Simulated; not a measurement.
Nudged elastic band run: C2H10N2Si

Input:

```yaml
crystal:
  periodic: [false, false, false]
  atoms:
    - { symbol: C, position_ang: [-1.231885, -0.224431, 1.481946] }
    - { symbol: "N", position_ang: [0.190635, 0.208359, 1.372506] }
    - { symbol: Si, position_ang: [1.098765, -0.659729, 0.119285] }
    - { symbol: C, position_ang: [0.715702, 0.17453, -1.527848] }
    - { symbol: "N", position_ang: [-0.676284, 0.761413, -1.477812] }
    - { symbol: H, position_ang: [-1.36936, -1.273056, 1.814022] }
    - { symbol: H, position_ang: [-1.768634, 0.423706, 2.193878] }
    - { symbol: H, position_ang: [-1.704587, -0.118618, 0.492254] }
    - { symbol: H, position_ang: [0.630088, 0.062627, 2.311262] }
    - { symbol: H, position_ang: [0.754762, -2.067051, 0.043766] }
    - { symbol: H, position_ang: [2.503204, -0.536775, 0.435987] }
    - { symbol: H, position_ang: [0.736254, -0.567498, -2.3402] }
    - { symbol: H, position_ang: [1.489489, 0.927614, -1.767427] }
    - { symbol: H, position_ang: [-0.778594, 1.314333, -2.372565] }
    - { symbol: H, position_ang: [-0.611457, 1.523775, -0.749552] }
magnetization:
  spin_polarized: true
basis:
  gaussian: { orbitals: STO-3G }
hamiltonian:
  xc: pbe0
  dispersion: d4
neb:
  order_check: false
  images: 9
  f_tol: 0.03
  max_iterations: 35
  final_atoms:
    - { symbol: C, position_ang: [-0.97231548, -0.16768246, 1.34927747] }
    - { symbol: "N", position_ang: [0.54642471, -0.16111247, 1.39554284] }
    - { symbol: Si, position_ang: [1.4951107, -1.08073378, -0.10025137] }
    - { symbol: C, position_ang: [0.72757463, 0.05288015, -1.49654333] }
    - { symbol: "N", position_ang: [-0.59656076, 0.78075295, -1.22895042] }
    - { symbol: H, position_ang: [-1.30252263, -1.20781522, 1.46672383] }
    - { symbol: H, position_ang: [-1.39013022, 0.45844079, 2.15346585] }
    - { symbol: H, position_ang: [-1.18852987, 0.21565683, 0.31056851] }
    - { symbol: H, position_ang: [0.86676582, -0.56231987, 2.31407322] }
    - { symbol: H, position_ang: [0.36548629, -2.04004187, -0.15455711] }
    - { symbol: H, position_ang: [0.85370958, 0.84370369, 1.43469023] }
    - { symbol: H, position_ang: [0.54508871, -0.61814266, -2.35082881] }
    - { symbol: H, position_ang: [1.45895617, 0.79468726, -1.86400588] }
    - { symbol: H, position_ang: [-1.09654884, 0.85562059, -2.15469155] }
    - { symbol: H, position_ang: [-0.3344108, 1.78530508, -1.04501148] }
  initial_path:
    images:
      - { positions_ang: [[-1.231885, -0.224431, 1.481946], [0.190635, 0.208359, 1.372506], [1.098765, -0.659729, 0.119285], [0.715702, 0.17453, -1.527848], [-0.676284, 0.761413, -1.477812], [-1.36936, -1.273056, 1.814022], [-1.768634, 0.423706, 2.193878], [-1.704587, -0.118618, 0.492254], [0.630088, 0.062627, 2.311262], [0.754762, -2.067051, 0.043766], [2.503204, -0.536775, 0.435987], [0.736254, -0.567498, -2.3402], [1.489489, 0.927614, -1.767427], [-0.778594, 1.314333, -2.372565], [-0.611457, 1.523775, -0.749552]] }
      - { positions_ang: [[-1.1997661, -0.22142717, 1.51962691], [0.21118988, 0.15681643, 1.36388062], [1.07745692, -0.6879982, 0.08792955], [0.75126189, 0.18060778, -1.54307136], [-0.65548331, 0.72939016, -1.55334389], [-1.37433471, -1.25470086, 1.82757133], [-1.67591928, 0.42707464, 2.26583658], [-1.70735721, -0.04973941, 0.56344505], [0.67210048, -0.01227502, 2.28721832], [0.69115294, -2.08551513, 0.01524683], [2.30505346, -0.42042029, 0.51517979], [0.82683187, -0.53030136, -2.35947714], [1.47073982, 0.96760665, -1.72402413], [-0.7493884, 1.29575118, -2.42651982], [-0.66544026, 1.45432957, -0.80999664]] }
      - { positions_ang: [[-1.1676472, -0.21842333, 1.55730783], [0.23174476, 0.10527387, 1.35525525], [1.05614884, -0.71626739, 0.05657409], [0.78682178, 0.18668557, -1.55829472], [-0.63468262, 0.69736732, -1.62887578], [-1.37930943, -1.23634571, 1.84112067], [-1.58320456, 0.43044328, 2.33779516], [-1.71012741, 0.01913918, 0.6346361], [0.71411297, -0.08717704, 2.26317464], [0.62754389, -2.10397926, -0.01327234], [2.10690291, -0.30406558, 0.59437258], [0.91740973, -0.49310472, -2.37875428], [1.45199064, 1.00759931, -1.68062127], [-0.7201828, 1.27716937, -2.48047464], [-0.71942352, 1.38488413, -0.87044129]] }
      - { positions_ang: [[-1.13552829, -0.2154195, 1.59498874], [0.25229964, 0.0537313, 1.34662987], [1.03484076, -0.74453659, 0.02521864], [0.82238168, 0.19276335, -1.57351808], [-0.61388193, 0.66534448, -1.70440766], [-1.38428414, -1.21799057, 1.85467], [-1.49048984, 0.43381192, 2.40975373], [-1.71289762, 0.08801777, 0.70582715], [0.75612545, -0.16207906, 2.23913097], [0.56393483, -2.12244338, -0.04179151], [1.90875237, -0.18771087, 0.67356536], [1.0079876, -0.45590808, -2.39803142], [1.43324145, 1.04759196, -1.6372184], [-0.69097719, 1.25858755, -2.53442946], [-0.77340678, 1.3154387, -0.93088593]] }
      - { positions_ang: [[-1.10340939, -0.21241566, 1.63266965], [0.27285451, 0.00218873, 1.33800449], [1.01353268, -0.77280578, -0.00613681], [0.85794157, 0.19884114, -1.58874144], [-0.59308123, 0.63332164, -1.77993955], [-1.38925885, -1.19963542, 1.86821933], [-1.39777512, 0.43718056, 2.48171231], [-1.71566782, 0.15689636, 0.7770182], [0.79813794, -0.23698107, 2.21508729], [0.50032577, -2.14090751, -0.07031068], [1.71060183, -0.07135616, 0.75275815], [1.09856547, -0.41871144, -2.41730856], [1.41449227, 1.08758462, -1.59381553], [-0.66177159, 1.24000574, -2.58838428], [-0.82739004, 1.24599327, -0.99133057]] }
      - { positions_ang: [[-1.07129049, -0.20941183, 1.67035057], [0.29340939, -0.04935384, 1.32937911], [0.9922246, -0.80107498, -0.03749227], [0.89350146, 0.20491892, -1.6039648], [-0.57228054, 0.6012988, -1.85547144], [-1.39423356, -1.18128028, 1.88176866], [-1.30506039, 0.4405492, 2.55367089], [-1.71843803, 0.22577495, 0.84820925], [0.84015042, -0.31188309, 2.19104361], [0.43671671, -2.15937164, -0.09882985], [1.51245129, 0.04499855, 0.83195094], [1.18914334, -0.38151481, -2.43658569], [1.39574309, 1.12757727, -1.55041266], [-0.63256599, 1.22142392, -2.6423391], [-0.8813733, 1.17654783, -1.05177522]] }
      - { positions_ang: [[-1.05149549, -0.20106595, 1.60613595], [0.34401246, -0.07170556, 1.34261186], [1.09280182, -0.85700674, -0.05004409], [0.8603161, 0.17451117, -1.58248051], [-0.57713659, 0.63718963, -1.73016724], [-1.37589138, -1.18658727, 1.7987597], [-1.32207436, 0.44412752, 2.47362988], [-1.6124564, 0.22375133, 0.7406811], [0.8454735, -0.36197045, 2.21564953], [0.42247063, -2.13550569, -0.1099753], [1.38070294, 0.20473958, 0.9524988], [1.06033241, -0.42884038, -2.41943432], [1.40838571, 1.06099927, -1.61313131], [-0.72536256, 1.14826326, -2.54480959], [-0.7719808, 1.29829928, -1.05042247]] }
      - { positions_ang: [[-1.03170049, -0.19272008, 1.54192133], [0.39461552, -0.09405729, 1.3558446], [1.19337904, -0.9129385, -0.06259591], [0.82713073, 0.14410341, -1.56099621], [-0.58199263, 0.67308046, -1.60486303], [-1.35754919, -1.19189425, 1.71575073], [-1.33908833, 0.44770584, 2.39358887], [-1.50647477, 0.22172771, 0.63315295], [0.85079658, -0.4120578, 2.24025545], [0.40822455, -2.11163973, -0.12112075], [1.2489546, 0.36448061, 1.07304666], [0.93152148, -0.47616595, -2.40228294], [1.42102832, 0.99442127, -1.67584995], [-0.81815913, 1.07510259, -2.44728008], [-0.6625883, 1.42005073, -1.04906972]] }
      - { positions_ang: [[-1.01190549, -0.18437421, 1.47770671], [0.44521858, -0.11640902, 1.36907735], [1.29395626, -0.96887026, -0.07514773], [0.79394536, 0.11369566, -1.53951192], [-0.58684867, 0.70897129, -1.47955883], [-1.339207, -1.19720124, 1.63274176], [-1.35610229, 0.45128416, 2.31354787], [-1.40049314, 0.21970408, 0.5256248], [0.85611966, -0.46214516, 2.26486138], [0.39397846, -2.08777378, -0.13226621], [1.11720626, 0.52422163, 1.19359451], [0.80271056, -0.52349152, -2.38513156], [1.43367094, 0.92784326, -1.73856859], [-0.9109557, 1.00194192, -2.34975057], [-0.5531958, 1.54180218, -1.04771698]] }
      - { positions_ang: [[-0.99211048, -0.17602833, 1.41349209], [0.49582165, -0.13876075, 1.3823101], [1.39453348, -1.02480202, -0.08769955], [0.76075999, 0.0832879, -1.51802762], [-0.59170472, 0.74486212, -1.35425463], [-1.32086481, -1.20250823, 1.5497328], [-1.37311626, 0.45486248, 2.23350686], [-1.2945115, 0.21768046, 0.41809666], [0.86144274, -0.51223251, 2.2894673], [0.37973238, -2.06390783, -0.14341166], [0.98545792, 0.68396266, 1.31414237], [0.67389963, -0.57081709, -2.36798018], [1.44631355, 0.86126526, -1.80128724], [-1.00375227, 0.92878126, -2.25222106], [-0.4438033, 1.66355363, -1.04636423]] }
      - { positions_ang: [[-0.97231548, -0.16768246, 1.34927747], [0.54642471, -0.16111247, 1.39554284], [1.4951107, -1.08073378, -0.10025137], [0.72757463, 0.05288015, -1.49654333], [-0.59656076, 0.78075295, -1.22895042], [-1.30252263, -1.20781522, 1.46672383], [-1.39013022, 0.45844079, 2.15346585], [-1.18852987, 0.21565683, 0.31056851], [0.86676582, -0.56231987, 2.31407322], [0.36548629, -2.04004187, -0.15455711], [0.85370958, 0.84370369, 1.43469023], [0.54508871, -0.61814266, -2.35082881], [1.45895617, 0.79468726, -1.86400588], [-1.09654884, 0.85562059, -2.15469155], [-0.3344108, 1.78530508, -1.04501148]] }
```

Launched with:

```bash
$ dft run input.yaml --threads 1 --pin off --max-ram 2048MiB --backend cpu --events-out ev --progress --plain --runs-dir out
```

Output, in part (warnings, iteration lines):

```
NEB end point (image 0): max|allowed force component| = 1.817e-2 eV/Å (the criterion of neb.relax_end_points is 1.000e-2)
NEB end point (image 10): max|allowed force component| = 7.176e-3 eV/Å (the criterion of neb.relax_end_points is 1.000e-2)
NEB iter   1: max|band force component| = 7.681e0 eV/Å  barrier→ = 6.1843 eV  barrier← = 4.2934 eV  Δτ_max = 0.2000 Å  (255 SCF iters)
NEB iter   2: max|band force component| = 4.072e0 eV/Å  barrier→ = 4.2047 eV  barrier← = 2.3138 eV  Δτ_max = 0.2000 Å  (225 SCF iters)
NEB iter   3: max|band force component| = 1.236e0 eV/Å  barrier→ = 3.9828 eV  barrier← = 2.0919 eV  Δτ_max = 0.2000 Å  (231 SCF iters)
NEB iter   4: max|band force component| = 6.761e-1 eV/Å  barrier→ = 3.8156 eV  barrier← = 1.9247 eV  Δτ_max = 0.2000 Å  (227 SCF iters)
NEB iter   5: max|band force component| = 5.612e-1 eV/Å  barrier→ = 3.7760 eV  barrier← = 1.8851 eV  Δτ_max = 0.2000 Å  (228 SCF iters)
NEB iter   6: max|band force component| = 6.899e-1 eV/Å  barrier→ = 3.7157 eV  barrier← = 1.8248 eV  Δτ_max = 0.1008 Å  (222 SCF iters)
NEB iter   7: max|band force component| = 7.128e-1 eV/Å  barrier→ = 3.6300 eV  barrier← = 1.7391 eV  CI = image 6  Δτ_max = 0.1013 Å  (224 SCF iters)
NEB iter   8: max|band force component| = 5.459e-1 eV/Å  barrier→ = 3.6794 eV  barrier← = 1.7885 eV  CI = image 6  Δτ_max = 0.1007 Å  (231 SCF iters)
NEB iter   9: max|band force component| = 3.101e-1 eV/Å  barrier→ = 3.6498 eV  barrier← = 1.7589 eV  CI = image 6  Δτ_max = 0.1006 Å  (229 SCF iters)
NEB iter  10: max|band force component| = 3.009e-1 eV/Å  barrier→ = 3.6239 eV  barrier← = 1.7330 eV  CI = image 6  Δτ_max = 0.1007 Å  (229 SCF iters)
NEB iter  11: max|band force component| = 1.897e-1 eV/Å  barrier→ = 3.5978 eV  barrier← = 1.7069 eV  CI = image 6  Δτ_max = 0.1006 Å  (223 SCF iters)
NEB iter  12: max|band force component| = 2.748e-1 eV/Å  barrier→ = 3.5717 eV  barrier← = 1.6808 eV  CI = image 6  Δτ_max = 0.0502 Å  (227 SCF iters)
NEB iter  13: max|band force component| = 2.155e-1 eV/Å  barrier→ = 3.5588 eV  barrier← = 1.6679 eV  CI = image 6  Δτ_max = 0.0502 Å  (230 SCF iters)
NEB iter  14: max|band force component| = 2.241e-1 eV/Å  barrier→ = 3.5461 eV  barrier← = 1.6552 eV  CI = image 6  Δτ_max = 0.1005 Å  (231 SCF iters)
NEB iter  15: max|band force component| = 2.485e-1 eV/Å  barrier→ = 3.5216 eV  barrier← = 1.6307 eV  CI = image 6  Δτ_max = 0.1003 Å  (228 SCF iters)
NEB iter  16: max|band force component| = 2.793e-1 eV/Å  barrier→ = 3.4990 eV  barrier← = 1.6081 eV  CI = image 6  Δτ_max = 0.1002 Å  (228 SCF iters)
NEB iter  17: max|band force component| = 2.983e-1 eV/Å  barrier→ = 3.4788 eV  barrier← = 1.5879 eV  CI = image 6  Δτ_max = 0.1003 Å  (229 SCF iters)
NEB iter  18: max|band force component| = 2.954e-1 eV/Å  barrier→ = 3.4614 eV  barrier← = 1.5705 eV  CI = image 6  Δτ_max = 0.1001 Å  (230 SCF iters)
NEB iter  19: max|band force component| = 2.587e-1 eV/Å  barrier→ = 3.4474 eV  barrier← = 1.5565 eV  CI = image 6  Δτ_max = 0.1004 Å  (230 SCF iters)
NEB iter  20: max|band force component| = 1.748e-1 eV/Å  barrier→ = 3.4372 eV  barrier← = 1.5463 eV  CI = image 6  Δτ_max = 0.0995 Å  (226 SCF iters)
NEB iter  21: max|band force component| = 2.041e-1 eV/Å  barrier→ = 3.4326 eV  barrier← = 1.5417 eV  CI = image 6  Δτ_max = 0.0501 Å  (225 SCF iters)
NEB iter  22: max|band force component| = 1.690e-1 eV/Å  barrier→ = 3.4318 eV  barrier← = 1.5409 eV  CI = image 6  Δτ_max = 0.0500 Å  (213 SCF iters)
NEB iter  23: max|band force component| = 9.128e-2 eV/Å  barrier→ = 3.4312 eV  barrier← = 1.5403 eV  CI = image 6  Δτ_max = 0.0501 Å  (206 SCF iters)
NEB iter  24: max|band force component| = 9.516e-2 eV/Å  barrier→ = 3.4309 eV  barrier← = 1.5400 eV  CI = image 6  Δτ_max = 0.0499 Å  (199 SCF iters)
NEB iter  25: max|band force component| = 1.359e-1 eV/Å  barrier→ = 3.4307 eV  barrier← = 1.5398 eV  CI = image 6  Δτ_max = 0.0864 Å  (201 SCF iters)
NEB iter  26: max|band force component| = 9.254e-2 eV/Å  barrier→ = 3.4307 eV  barrier← = 1.5398 eV  CI = image 6  Δτ_max = 0.0996 Å  (197 SCF iters)
NEB iter  27: max|band force component| = 1.571e-1 eV/Å  barrier→ = 3.4307 eV  barrier← = 1.5398 eV  CI = image 6  Δτ_max = 0.0497 Å  (191 SCF iters)
NEB iter  28: max|band force component| = 1.043e-1 eV/Å  barrier→ = 3.4306 eV  barrier← = 1.5398 eV  CI = image 6  Δτ_max = 0.0497 Å  (193 SCF iters)
NEB iter  29: max|band force component| = 1.236e-1 eV/Å  barrier→ = 3.4306 eV  barrier← = 1.5398 eV  CI = image 6  Δτ_max = 0.0501 Å  (191 SCF iters)
NEB iter  30: max|band force component| = 2.282e-1 eV/Å  barrier→ = 3.4306 eV  barrier← = 1.5398 eV  CI = image 6  Δτ_max = 0.0991 Å  (187 SCF iters)
NEB iter  31: max|band force component| = 4.441e-1 eV/Å  barrier→ = 3.4306 eV  barrier← = 1.5398 eV  CI = image 6  Δτ_max = 0.1994 Å  (186 SCF iters)
NEB iter  32: max|band force component| = 5.905e-1 eV/Å  barrier→ = 3.4306 eV  barrier← = 1.5398 eV  CI = image 6  Δτ_max = 0.2000 Å  (188 SCF iters)
NEB iter  33: max|band force component| = 7.570e-1 eV/Å  barrier→ = 3.4306 eV  barrier← = 1.5398 eV  CI = image 6  Δτ_max = 0.1004 Å  (192 SCF iters)
NEB iter  34: max|band force component| = 4.080e-1 eV/Å  barrier→ = 3.4306 eV  barrier← = 1.5398 eV  CI = image 6  Δτ_max = 0.1006 Å  (193 SCF iters)
NEB iter  35: max|band force component| = 7.960e-2 eV/Å  barrier→ = 3.4306 eV  barrier← = 1.5398 eV  CI = image 6  Δτ_max = 0.1779 Å  (191 SCF iters)
Error: NEB band did not converge after 35 iterations: max|band force component| = 7.96e-2 eV/Å (threshold 3.0e-2); raise `neb.max_iterations` in a new run, which can start from the last band evaluated (`neb.initial_path`, with `crystal.atoms` and `neb.final_atoms` set to its first and last images), …
```

It did not converge within its limit. The band didn't meet its force threshold, so its energies are provisional: the largest band force was still 0.08 eV/Å, and over the last iterations the top stayed at 3.43 eV. Inner images lie below an end point, which means an intermediate or an end that isn't the lowest structure nearby. The orbitals stay closed-shell, which can raise the energy where a bond breaks towards radicals; this wasn't checked here. Limits of this set-up: minimal basis.

Final band (atoms are numbered from 1 in the order of the input):

| image | path coordinate (Å) | energy (eV) | Si3–H11 (Å) | N2–H11 (Å) |
| --- | --- | --- | --- | --- |
| 0 | 0.00 | 0.00 | 1.44 | 2.60 |
| 1 | 1.40 | 0.03 | 1.45 | 2.59 |
| 2 | 2.79 | 0.06 | 1.45 | 2.61 |
| 3 | 4.19 | 0.06 | 1.45 | 2.64 |
| 4 | 5.59 | 0.06 | 1.45 | 2.60 |
| 5 | 6.99 | 0.04 | 1.45 | 2.67 |
| 6 | 8.39 | 3.43 | 1.56 | 1.41 |
| 7 | 9.46 | 1.82 | 2.45 | 1.05 |
| 8 | 10.54 | 1.82 | 2.53 | 1.05 |
| 9 | 11.61 | 1.88 | 2.54 | 1.05 |
| 10 | 12.68 | 1.89 | 2.54 | 1.05 |

Time of the run: 22 min on 1 thread of Arm Neoverse V1, on a shared host, peak memory 0.15 GiB.
